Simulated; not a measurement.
Species: the nobelium ion No44+. Configuration: [Kr] 4d10 4f12. All-electron calculation, scalar-relativistic Kohn-Sham, r2SCAN, spin-polarised, spherical densities, finite nucleus; open shells are filled with parallel spins first (spin-orbit coupling, left out, can overturn this in heavy ions); meta-GGA in the generalised Kohn-Sham scheme; Fermi nuclear charge, rms radius 5.9 fm (estimated from 0.836 A^(1/3) + 0.57 fm). Program: a radial shooting solver on a logarithmic mesh with Libxc functionals.

Unscreened Slater integrals over Kohn-Sham orbitals (cm^-1). They are taken over the spin-up orbitals.

\begin{tabular}{lr}
integral & value \\ \hline
F0(4f,4f) & 719140 \\
F2(4f,4f) & 381820 \\
F4(4f,4f) & 249390 \\
F6(4f,4f) & 182540 \\
F0(4f,4d) & 687930 \\
F2(4f,4d) & 343130 \\
F4(4f,4d) & 222870 \\
G1(4f,4d) & 356480 \\
G3(4f,4d) & 244470 \\
G5(4f,4d) & 179170 \\
F0(4f,4p) & 694470 \\
F2(4f,4p) & 351520 \\
G2(4f,4p) & 283880 \\
G4(4f,4p) & 207020 \\
F0(4d,4d) & 671460 \\
F2(4d,4d) & 342520 \\
F4(4d,4d) & 232620 \\
F0(4d,4p) & 676640 \\
F2(4d,4p) & 346960 \\
G1(4d,4p) & 434930 \\
G3(4d,4p) & 277140 \\
F0(4p,4p) & 683620 \\
F2(4p,4p) & 355850 \\
\end{tabular}

Derived for the open shells (J is the average intra-shell exchange parameter used in DFT+U). 4f: F4/F2 = 0.653, F6/F2 = 0.478, J = (286 F2 + 195 F4 + 250 F6)/6435 = 31620 cm^-1.

Run time: the run behind this took 0.19 s (wall time) on one thread (processor not recorded).
